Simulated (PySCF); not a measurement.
# La(NC)3 relaxed at several levels

Computed with PySCF 2.14.0, def2-SVP on the ligands, density fitting, scalar-relativistic core potentials, no spin-orbit coupling, vacuum. Each row is relaxed at its own level from the same template. Distances are means of the shortest metal–ligand contacts, charges and spins Mulliken's; removal energies are rigid, with the ligand's formal charge and no counterpoise, so too large; for an anion taken off a cation in vacuum most of it is the attraction of opposite charges, and multiply charged cations can part far more cheaply with an electron moved from ligand to metal. lcecp potentials hold a fixed number of 4f electrons in the core, out of states, spins and gaps. Ligands: NC cyanide bound by N.

```json
{"level": "BP86", "basis on the metal": "lcecp-1-SVP with ECP46", "point group": "D3h", "M–NC (Å)": "2.342", "charge on M (e)": "1.32", "HOMO–LUMO gap (eV)": "–", "removal of one NC (eV)": "8.40", "unstable modes (below −25 cm⁻¹)": "1 (soft)"}
{"level": "PBE0", "basis on the metal": "lcecp-1-SVP with ECP46", "point group": "D3h", "M–NC (Å)": "2.333", "charge on M (e)": "1.49", "HOMO–LUMO gap (eV)": "–", "removal of one NC (eV)": "8.47", "unstable modes (below −25 cm⁻¹)": "1 (soft)"}
{"level": "r2SCAN", "basis on the metal": "def2-SVP with ECP46", "point group": "D3h", "M–NC (Å)": "2.355", "charge on M (e)": "1.39", "HOMO–LUMO gap (eV)": "3.61", "removal of one NC (eV)": "8.41", "unstable modes (below −25 cm⁻¹)": "not given"}
```

(1) What does the calculation give for PBE0, def2-SVP with ECP46?

Members with unstable modes aren't minima as they stand: saddle points kept by symmetry or, where the modes are soft, flat surfaces and noise. One start shape was tried for each, so a minimum needn't be the lowest isomer.

## Answers

(1) point group: D3h, M–NC (Å): 2.346, charge on M (e): 1.39, HOMO–LUMO gap (eV): 5.09, removal of one NC (eV): 8.47, unstable modes (below −25 cm⁻¹): 1 (soft).
```xyz
7

La    0.0000    0.0000    0.0000
N     2.3461    0.0000    0.0000
C     3.5323    0.0000    0.0000
N    -1.1730    2.0318    0.0000
C    -1.7661    3.0591    0.0000
N    -1.1731   -2.0318    0.0000
C    -1.7662   -3.0591    0.0000
```

Timing: 15 timed runs behind this (inputs of 7 atoms) needed 0.9 s to 2.8 min of wall time each (median 22 s), on 2 threads of various Arm Neoverse and Intel Xeon processors. The hosts were shared with other jobs.
